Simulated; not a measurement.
Caution: the restricted solution is unstable towards spin-unrestricted or complex orbitals, so a lower solution exists and this singlet may not be the ground state.  The multiplicity was assumed; other spin states weren't computed.

B3LYP has the VWN-RPA correlation part, as in Gaussian. 

Species: C14H12N2NiO4 with the pieces (SMILES) [O-]c1ccccc1/C=N/O (charge 0, multiplicity 1).

Method: B3LYP-D3(BJ)/def2-SVP // PBE-D3(BJ)/def2-SVP.

Input:
```yaml
crystal:
  periodic: [false, false, false]
  atoms:
    - { symbol: Ni, position_ang: [0.000013, 0.000011, 0.00074] }
    - { symbol: O, position_ang: [1.376182, 1.249919, 0.000473] }
    - { symbol: C, position_ang: [2.68742, 1.061751, 0.000748] }
    - { symbol: C, position_ang: [3.543391, 2.193125, -0.001144] }
    - { symbol: C, position_ang: [4.930639, 2.042682, -0.000399] }
    - { symbol: C, position_ang: [5.518211, 0.759841, 0.00225] }
    - { symbol: C, position_ang: [4.693447, -0.362761, 0.004053] }
    - { symbol: C, position_ang: [3.278401, -0.245087, 0.003368] }
    - { symbol: C, position_ang: [2.480603, -1.442298, 0.004904] }
    - { symbol: N, position_ang: [1.171017, -1.471611, 0.003388] }
    - { symbol: O, position_ang: [0.621822, -2.716821, 0.005364] }
    - { symbol: H, position_ang: [3.081345, 3.191332, -0.003079] }
    - { symbol: H, position_ang: [5.568761, 2.939749, -0.001908] }
    - { symbol: H, position_ang: [6.611654, 0.646827, 0.002924] }
    - { symbol: H, position_ang: [5.132957, -1.372666, 0.006131] }
    - { symbol: H, position_ang: [2.987759, -2.422776, 0.006908] }
    - { symbol: H, position_ang: [-0.364656, -2.486119, 0.004088] }
    - { symbol: O, position_ang: [-1.376156, -1.249923, 0.001201] }
    - { symbol: C, position_ang: [-2.687396, -1.061758, -0.000928] }
    - { symbol: C, position_ang: [-3.543378, -2.193127, -0.001565] }
    - { symbol: C, position_ang: [-4.930626, -2.04267, -0.003234] }
    - { symbol: C, position_ang: [-5.518193, -0.759824, -0.004359] }
    - { symbol: C, position_ang: [-4.693424, 0.362772, -0.003816] }
    - { symbol: C, position_ang: [-3.27838, 0.245083, -0.002107] }
    - { symbol: C, position_ang: [-2.480595, 1.442296, -0.002072] }
    - { symbol: N, position_ang: [-1.171012, 1.471618, -0.001745] }
    - { symbol: O, position_ang: [-0.621843, 2.716825, -0.001759] }
    - { symbol: H, position_ang: [-3.081345, -3.191342, -0.000539] }
    - { symbol: H, position_ang: [-5.568755, -2.939733, -0.003693] }
    - { symbol: H, position_ang: [-6.611635, -0.6468, -0.005569] }
    - { symbol: H, position_ang: [-5.132924, 1.372683, -0.004604] }
    - { symbol: H, position_ang: [-2.987758, 2.422773, -0.003109] }
    - { symbol: H, position_ang: [0.364649, 2.48613, -0.001008] }
basis:
  gaussian: { orbitals: def2-svp }
hamiltonian:
  xc: b3lyp
  dispersion: d3bj
output:
  orbitals: { seedname: orb }
  forces: true
magnetization:
  spin_polarized: false
```

Output:

```
Functional definition: B3LYP
3804 factors; integrals over basis functions are off by at most 1.5e-3 eV
mean field evaluation 1: about -66883.2623 eV, gradient 8.8e1 eV
mean field evaluation 2: about -66876.3376 eV, gradient 1.1e2 eV
mean field evaluation 4: about -66900.9079 eV, gradient 2.1e1 eV
mean field evaluation 8: about -66901.5229 eV, gradient 1.1e0 eV
mean field evaluation 16: about -66902.3531 eV, gradient 7.6e-3 eV
mean field -66902.35314286 eV, -2458.6161299563 hartree, gradient 7.9e-5 eV, S^2 0.000000; 0 other end points of the search recorded, 0 dependent functions left out
reference -66902.35357586 eV, -2458.6161458690 hartree; 85, 85 occupied and 286, 286 virtual orbitals, 3804 factors
Total energy: -66904.44260766 eV, -2458.6929163716 hartree
Atom 0 at     0.000013     0.000011     0.000740 Å, force    -0.000158    -0.000277    -0.000982 eV/Å
Atom 1 at     1.376182     1.249919     0.000473 Å, force     0.549123    -0.098390    -0.000724 eV/Å
Atom 2 at     2.687420     1.061751     0.000748 Å, force    -0.068622     0.038957     0.002072 eV/Å
Atom 3 at     3.543391     2.193125    -0.001144 Å, force     0.069017    -0.034436     0.000256 eV/Å
Atom 4 at     4.930639     2.042682    -0.000399 Å, force    -0.094878     0.001664    -0.000215 eV/Å
Atom 5 at     5.518211     0.759841     0.002250 Å, force    -0.030046    -0.069092     0.000260 eV/Å
Atom 6 at     4.693447    -0.362761     0.004053 Å, force     0.006787     0.033563     0.000457 eV/Å
Atom 7 at     3.278401    -0.245087     0.003368 Å, force     0.126577     0.317726    -0.002023 eV/Å
Atom 8 at     2.480603    -1.442298     0.004904 Å, force    -0.713241    -0.299593    -0.002605 eV/Å
Atom 9 at     1.171017    -1.471611     0.003388 Å, force     1.146469    -0.247115     0.004748 eV/Å
Atom 10 at     0.621822    -2.716821     0.005364 Å, force    -0.450178     0.170821    -0.001562 eV/Å
Atom 11 at     3.081345     3.191332    -0.003079 Å, force     0.117084    -0.259195     0.000329 eV/Å
Atom 12 at     5.568761     2.939749    -0.001908 Å, force    -0.152253    -0.228562     0.000508 eV/Å
Atom 13 at     6.611654     0.646827     0.002924 Å, force    -0.273549     0.028203    -0.000356 eV/Å
Atom 14 at     5.132957    -1.372666     0.006131 Å, force    -0.099996     0.258705    -0.000689 eV/Å
Atom 15 at     2.987759    -2.422776     0.006908 Å, force    -0.129047     0.240993     0.000311 eV/Å
Atom 16 at    -0.364656    -2.486119     0.004088 Å, force     0.521913    -0.195801     0.000489 eV/Å
Atom 17 at    -1.376156    -1.249923     0.001201 Å, force    -0.549422     0.098667    -0.001811 eV/Å
Atom 18 at    -2.687396    -1.061758    -0.000928 Å, force     0.068571    -0.038893     0.002440 eV/Å
Atom 19 at    -3.543378    -2.193127    -0.001565 Å, force    -0.068995     0.034468     0.000168 eV/Å
Atom 20 at    -4.930626    -2.042670    -0.003234 Å, force     0.094897    -0.001681    -0.000260 eV/Å
Atom 21 at    -5.518193    -0.759824    -0.004359 Å, force     0.029994     0.069001     0.000305 eV/Å
Atom 22 at    -4.693424     0.362772    -0.003816 Å, force    -0.006708    -0.033606     0.000673 eV/Å
Atom 23 at    -3.278380     0.245083    -0.002107 Å, force    -0.126673    -0.317786    -0.001614 eV/Å
Atom 24 at    -2.480595     1.442296    -0.002072 Å, force     0.713173     0.299638    -0.002723 eV/Å
Atom 25 at    -1.171012     1.471618    -0.001745 Å, force    -1.146492     0.246774     0.002847 eV/Å
Atom 26 at    -0.621843     2.716825    -0.001759 Å, force     0.451145    -0.170518    -0.000576 eV/Å
Atom 27 at    -3.081345    -3.191342    -0.000539 Å, force    -0.117083     0.259212    -0.000496 eV/Å
Atom 28 at    -5.568755    -2.939733    -0.003693 Å, force     0.152265     0.228546     0.000260 eV/Å
Atom 29 at    -6.611635    -0.646800    -0.005569 Å, force     0.273561    -0.028241     0.000096 eV/Å
Atom 30 at    -5.132924     1.372683    -0.004604 Å, force     0.099997    -0.258707    -0.000100 eV/Å
Atom 31 at    -2.987758     2.422773    -0.003109 Å, force     0.129064    -0.241022     0.001282 eV/Å
Atom 32 at     0.364649     2.486130    -0.001008 Å, force    -0.522297     0.195978    -0.000766 eV/Å
Dipole moment:     0.000010     0.000016    -0.000247 e Å
```
